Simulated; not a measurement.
Consider the ligand exchange at the Si–O bond: `CO[SiH](C)F` + `CCO` → `CCO[SiH](C)F` + CH₃OH.

Gas-phase electronic energies from the program, PBE0-D4/def2-TZVP geometries. CCSD(T)/CBS adds triple-zeta CCSD(T) − MP2 to the extrapolated MP2 energy (def2 sets, frozen cores). This one scheme is used for every species. Functionals use def2-TZVPP. B3LYP here is the variant with VWN-RPA as its local correlation; programs differ in this. One conformer a species, not always the lowest.

`CO[SiH](C)F`:

Cartesian coordinates in Å:
```
C -0.307 1.985 -0.725
O -0.550 0.756 -0.076
Si 0.476 -0.508 -0.071
C -0.221 -1.811 1.029
F 0.624 -1.090 -1.557
H -0.991 2.731 -0.315
H 0.721 2.330 -0.565
H -0.485 1.900 -1.801
H 1.838 -0.049 0.305
H -1.217 -2.105 0.690
H -0.303 -1.443 2.055
H 0.417 -2.697 1.031
```

`CCO`:

Z-matrix (Å, degrees):
```
C
C 1 1.513
H 1 1.092 2 110.6
H 1 1.093 2 110.8 3 120.4
H 1 1.095 2 111.1 3 -120.1
O 2 1.413 1 112.9 3 56.8
H 2 1.099 1 110.2 3 -178.8
H 2 1.093 1 110.3 3 -60.9
H 6 0.961 2 108.2 1 58.8
```

`CCO[SiH](C)F`:

Z-matrix (Å, degrees):
```
C
C 1 1.508
H 1 1.093 2 110.3
H 1 1.092 2 110.5 3 120.0
H 1 1.092 2 110.6 3 -120.1
O 2 1.417 1 109.2 3 -179.8
H 2 1.096 1 110.3 3 -59.3
H 2 1.098 1 110.2 3 59.3
Si 6 1.628 2 126.1 1 -176.5
C 9 1.852 6 113.2 2 53.5
F 9 1.603 6 109.5 2 -65.8
H 9 1.478 6 105.7 2 178.5
H 10 1.093 9 110.8 6 58.4
H 10 1.093 9 111.4 6 -62.3
H 10 1.093 9 110.3 6 178.1
```

CH₃OH:

Cartesian coordinates in Å:
```
C 0.291 -0.078 0.190
O -0.488 0.113 -0.968
H 1.287 -0.375 -0.140
H -0.106 -0.872 0.835
H 0.389 0.839 0.784
H -1.372 0.374 -0.702
```

**Question.** Is it downhill or uphill in electronic energy at CCSD(T)/CBS, and by how much? (Estimate.)

**Answer.** The program gave: Nearly level: ΔE = +0.3 kcal/mol.

**Question.** What do these levels give: PBE-D4, B3LYP-D4, B2PLYP, PBE, r2SCAN, B3LYP, MP2/def2-TZVPP, CCSD/def2-TZVPP, CCSD(T)/def2-TZVPP, HF/def2-QZVPP, SCS-MP2/def2-QZVPP, CCSD/CBS(def2)? (Best estimate.)

**Answer.** The calculation gave: PBE-D4 0.6, B3LYP-D4 0.3, B2PLYP 0.7, PBE 1.1, r2SCAN 0.8, B3LYP 0.9, MP2/def2-TZVPP 0.4, CCSD/def2-TZVPP 0.5, CCSD(T)/def2-TZVPP 0.4, HF/def2-QZVPP 0.5, SCS-MP2/def2-QZVPP 0.3, CCSD/CBS(def2) 0.3 kcal/mol.

Largest T1 diagnostic among the species: 0.011.

Wall-clock times of runs on species here (6 to 15 atoms): PBE-D4/def2-TZVPP single point (4 runs), 1.4 to 4.5 s each on 2 to 4 threads, plus one NVIDIA H100 GPU for one of the runs; B3LYP-D4/def2-TZVPP single point (4 runs), 1.6 to 6.5 s each on 2 to 4 threads, plus one NVIDIA H100 GPU for one of the runs; PBE0-D4/def2-TZVP relaxation (4 runs), 6 to 98 s each on 2 to 4 threads, plus one NVIDIA H100 GPU for one of the runs; CCSD(T)/def2-QZVPP single point, 87 s on 2 threads. They ran on AMD EPYC 7R13 or Arm Neoverse V1 (where recorded). Some hosts and some GPUs were shared with other jobs. The program was a development build.
